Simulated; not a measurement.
`O[CH2][ZnH]` + `OC(F)F` → `FC(F)[O][ZnH]` + CH₃OH at 298.15 K and 1 bar (ligand exchange at a Zn–C bond).

Computed with an electronic-structure code on PBE0-D4/def2-TZVP structures; ΔE is electronic, products minus reactants. CBS: MP2 limit from def2 TZ/QZ plus the TZ coupled-cluster correction, frozen cores. This one scheme is used for every species. Scalar relativity is left out up to krypton. Each species was taken in one conformer, which may not be the lowest.

| species | CCSD(T)/CBS energy (Eh) | H − E (kJ/mol) | S (J/(mol·K)) |
| --- | --- | --- | --- |
| `O[CH2][ZnH]` | -1893.96502 | 138.6 | 295.4 |
| `OC(F)F` | -314.01610 | 111.3 | 274.1 |
| `FC(F)[O][ZnH]` | -2092.41029 | 105.0 | 342.8 |
| CH₃OH | -115.61712 | 146.3 | 238.2 |

H − E and S are ideal-gas, rigid-rotor, harmonic terms from PBE0-D4/def2-TZVP, for one conformer and one mirror image of each species. 1 Eh = 2625.50 kJ/mol, R = 8.31446 J/(mol·K).

Question: By hand: ΔE, ΔH, ΔS and ΔG.

Answer: ΔE = (-2092.41029) + (-115.61712) − (-1893.96502) − (-314.01610) = -0.04629 Eh = -121.5 kJ/mol. Δ(H − E) = 105.0 + 146.3 − 138.6 − 111.3 = 1.4, so ΔH = -120.1 kJ/mol. ΔS = 342.8 + 238.2 − 295.4 − 274.1 = 11.5 J/(mol·K). ΔG = -120.1 − 298.15 × (11.5)/1000 = -123.5 kJ/mol.

Question: By hand: the equilibrium constant, and the temperature at which ΔG would vanish if ΔH and ΔS stayed fixed.

Answer: log₁₀ K = −ΔG/(RT ln 10) = 21.6. ΔH and −TΔS have one sign here, so there is no such temperature.

The number of gas molecules stays the same, so ΔS is small and ΔH decides. A doubt of 5 kJ/mol in ΔE shifts log₁₀ K by 0.9 here. Other conformers and mirror images would add mixing entropy, several J/(mol·K) or more a flexible species. Modes under 60 cm⁻¹, often nearly free rotors, make the harmonic entropy too high. These are equilibria of isolated gas molecules and say nothing of rates. Largest T1 diagnostic: 0.015 (customary marks: 0.02 for closed shells, 0.045 for open ones).

ΔS is within the doubt of such terms, so its sign, and with it that verdict, could turn.

Wall-clock times of runs on species here (6 to 7 atoms): PBE0-D4/def2-TZVP relaxation (4 runs), 6 to 49 s each; PBE0-D4/def2-TZVP vibrational analysis (4 runs), 29 s to 2.5 min each. They ran on 2 to 4 threads of Arm Neoverse N1 or Arm Neoverse V1 (where recorded). Some hosts were shared with other jobs. The program was a development build.
